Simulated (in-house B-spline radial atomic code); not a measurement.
Whole-atom quantities along the 40-electron series, configuration [Kr] 4d4. Computed with an all-electron radial atomic-structure program (B-spline basis): non-relativistic Hartree-Fock, average of the configuration, point nuclei.

For ions that NIST doesn't list, the configuration is carried over from the isoelectronic series.

This level leaves out relativity, spin-orbit splitting included, which matters for heavy ions.

```json
{"ion": "U52+", "Z": "92", "E/Z² (Eh)": "-2.7986", "Σ<r²> (bohr²)": "1.9048", "n(0)/Z³ (bohr⁻³)": "0.72235", "Lamb diamagnetic shielding (ppm)": "9997.21", "repulsion over attraction": "0.08569"}
{"ion": "Np53+", "Z": "93", "E/Z² (Eh)": "-2.8043", "Σ<r²> (bohr²)": "1.8523", "n(0)/Z³ (bohr⁻³)": "0.72262", "Lamb diamagnetic shielding (ppm)": "10117.1", "repulsion over attraction": "0.084859"}
{"ion": "Pu54+", "Z": "94", "E/Z² (Eh)": "-2.8098", "Σ<r²> (bohr²)": "1.802", "n(0)/Z³ (bohr⁻³)": "0.72288", "Lamb diamagnetic shielding (ppm)": "10236.9", "repulsion over attraction": "0.084043"}
{"ion": "Am55+", "Z": "95", "E/Z² (Eh)": "-2.8152", "Σ<r²> (bohr²)": "1.7537", "n(0)/Z³ (bohr⁻³)": "0.72313", "Lamb diamagnetic shielding (ppm)": "10356.8", "repulsion over attraction": "0.083242"}
{"ion": "Cm56+", "Z": "96", "E/Z² (Eh)": "-2.8206", "Σ<r²> (bohr²)": "1.7074", "n(0)/Z³ (bohr⁻³)": "0.72338", "Lamb diamagnetic shielding (ppm)": "10476.6", "repulsion over attraction": "0.082456"}
{"ion": "Bk57+", "Z": "97", "E/Z² (Eh)": "?", "Σ<r²> (bohr²)": "?", "n(0)/Z³ (bohr⁻³)": "?", "Lamb diamagnetic shielding (ppm)": "?", "repulsion over attraction": "?"}
{"ion": "Cf58+", "Z": "98", "E/Z² (Eh)": "-2.8309", "Σ<r²> (bohr²)": "1.6201", "n(0)/Z³ (bohr⁻³)": "0.72386", "Lamb diamagnetic shielding (ppm)": "10716.3", "repulsion over attraction": "0.080927"}
{"ion": "Es59+", "Z": "99", "E/Z² (Eh)": "-2.836", "Σ<r²> (bohr²)": "1.579", "n(0)/Z³ (bohr⁻³)": "0.7241", "Lamb diamagnetic shielding (ppm)": "10836.2", "repulsion over attraction": "0.080183"}
{"ion": "Fm60+", "Z": "100", "E/Z² (Eh)": "-2.8409", "Σ<r²> (bohr²)": "1.5394", "n(0)/Z³ (bohr⁻³)": "0.72433", "Lamb diamagnetic shielding (ppm)": "10956", "repulsion over attraction": "0.079451"}
{"ion": "Md61+", "Z": "101", "E/Z² (Eh)": "-2.8458", "Σ<r²> (bohr²)": "1.5013", "n(0)/Z³ (bohr⁻³)": "0.72456", "Lamb diamagnetic shielding (ppm)": "11075.9", "repulsion over attraction": "0.078733"}
{"ion": "No62+", "Z": "102", "E/Z² (Eh)": "-2.8506", "Σ<r²> (bohr²)": "1.4646", "n(0)/Z³ (bohr⁻³)": "0.72478", "Lamb diamagnetic shielding (ppm)": "11195.7", "repulsion over attraction": "0.078028"}
{"ion": "Lr63+", "Z": "103", "E/Z² (Eh)": "-2.8553", "Σ<r²> (bohr²)": "1.4293", "n(0)/Z³ (bohr⁻³)": "0.725", "Lamb diamagnetic shielding (ppm)": "11315.6", "repulsion over attraction": "0.077334"}
{"ion": "Rf64+", "Z": "104", "E/Z² (Eh)": "-2.8599", "Σ<r²> (bohr²)": "1.3952", "n(0)/Z³ (bohr⁻³)": "0.72522", "Lamb diamagnetic shielding (ppm)": "11435.4", "repulsion over attraction": "0.076653"}
{"ion": "Db65+", "Z": "105", "E/Z² (Eh)": "?", "Σ<r²> (bohr²)": "?", "n(0)/Z³ (bohr⁻³)": "?", "Lamb diamagnetic shielding (ppm)": "?", "repulsion over attraction": "?"}
{"ion": "Sg66+", "Z": "106", "E/Z² (Eh)": "-2.8688", "Σ<r²> (bohr²)": "1.3306", "n(0)/Z³ (bohr⁻³)": "0.72564", "Lamb diamagnetic shielding (ppm)": "11675.1", "repulsion over attraction": "0.075324"}
{"ion": "Bh67+", "Z": "107", "E/Z² (Eh)": "-2.8732", "Σ<r²> (bohr²)": "1.3001", "n(0)/Z³ (bohr⁻³)": "0.72584", "Lamb diamagnetic shielding (ppm)": "11795", "repulsion over attraction": "0.074677"}
{"ion": "Hs68+", "Z": "108", "E/Z² (Eh)": "?", "Σ<r²> (bohr²)": "?", "n(0)/Z³ (bohr⁻³)": "?", "Lamb diamagnetic shielding (ppm)": "?", "repulsion over attraction": "?"}
{"ion": "Mt69+", "Z": "109", "E/Z² (Eh)": "-2.8817", "Σ<r²> (bohr²)": "1.242", "n(0)/Z³ (bohr⁻³)": "0.72624", "Lamb diamagnetic shielding (ppm)": "12034.6", "repulsion over attraction": "0.073414"}
{"ion": "Ds70+", "Z": "110", "E/Z² (Eh)": "-2.8859", "Σ<r²> (bohr²)": "1.2144", "n(0)/Z³ (bohr⁻³)": "0.72644", "Lamb diamagnetic shielding (ppm)": "12154.5", "repulsion over attraction": "0.072798"}
{"ion": "Rg71+", "Z": "111", "E/Z² (Eh)": "-2.89", "Σ<r²> (bohr²)": "1.1877", "n(0)/Z³ (bohr⁻³)": "0.72663", "Lamb diamagnetic shielding (ppm)": "12274.3", "repulsion over attraction": "0.072192"}
{"ion": "Cn72+", "Z": "112", "E/Z² (Eh)": "-2.894", "Σ<r²> (bohr²)": "1.1619", "n(0)/Z³ (bohr⁻³)": "0.72682", "Lamb diamagnetic shielding (ppm)": "12394.2", "repulsion over attraction": "0.071596"}
{"ion": "Fl74+", "Z": "114", "E/Z² (Eh)": "-2.9018", "Σ<r²> (bohr²)": "1.1128", "n(0)/Z³ (bohr⁻³)": "0.72719", "Lamb diamagnetic shielding (ppm)": "12633.8", "repulsion over attraction": "0.070432"}
{"ion": "Mc75+", "Z": "115", "E/Z² (Eh)": "-2.9057", "Σ<r²> (bohr²)": "1.0894", "n(0)/Z³ (bohr⁻³)": "0.72737", "Lamb diamagnetic shielding (ppm)": "12753.7", "repulsion over attraction": "0.069865"}
{"ion": "Lv76+", "Z": "116", "E/Z² (Eh)": "-2.9094", "Σ<r²> (bohr²)": "1.0668", "n(0)/Z³ (bohr⁻³)": "0.72755", "Lamb diamagnetic shielding (ppm)": "12873.5", "repulsion over attraction": "0.069305"}
{"ion": "Ts77+", "Z": "117", "E/Z² (Eh)": "-2.9131", "Σ<r²> (bohr²)": "1.0448", "n(0)/Z³ (bohr⁻³)": "0.72772", "Lamb diamagnetic shielding (ppm)": "12993.3", "repulsion over attraction": "0.068755"}
{"ion": "Og78+", "Z": "118", "E/Z² (Eh)": "-2.9168", "Σ<r²> (bohr²)": "1.0235", "n(0)/Z³ (bohr⁻³)": "0.72789", "Lamb diamagnetic shielding (ppm)": "13113.2", "repulsion over attraction": "0.068213"}
```

(1) Fill in the row of Bk57+.

(2) Fill in the row of Db65+.

(3) Fill in the row of Hs68+.

(4) With what power of Z does the column «Σ<r²> (bohr²)» change over this range?

Results:

(1) E/Z² (Eh): -2.8258; Σ<r²> (bohr²): 1.6629; n(0)/Z³ (bohr⁻³): 0.72362; Lamb diamagnetic shielding (ppm): 10596.5; repulsion over attraction: 0.081685.

(2) E/Z² (Eh): -2.8644; Σ<r²> (bohr²): 1.3623; n(0)/Z³ (bohr⁻³): 0.72543; Lamb diamagnetic shielding (ppm): 11555.3; repulsion over attraction: 0.075983.

(3) E/Z² (Eh): -2.8775; Σ<r²> (bohr²): 1.2705; n(0)/Z³ (bohr⁻³): 0.72605; Lamb diamagnetic shielding (ppm): 11914.8; repulsion over attraction: 0.07404.

(4) A fit of the logarithm of its size against log Z from Z = 92 to 118 has slope -2.49. Unscreened non-relativistic hydrogenic orbitals would give -2.

Run times: 26 timed runs behind this took 0.04 to 0.07 s of wall time each (median 0.07 s), on one thread (processor not recorded).
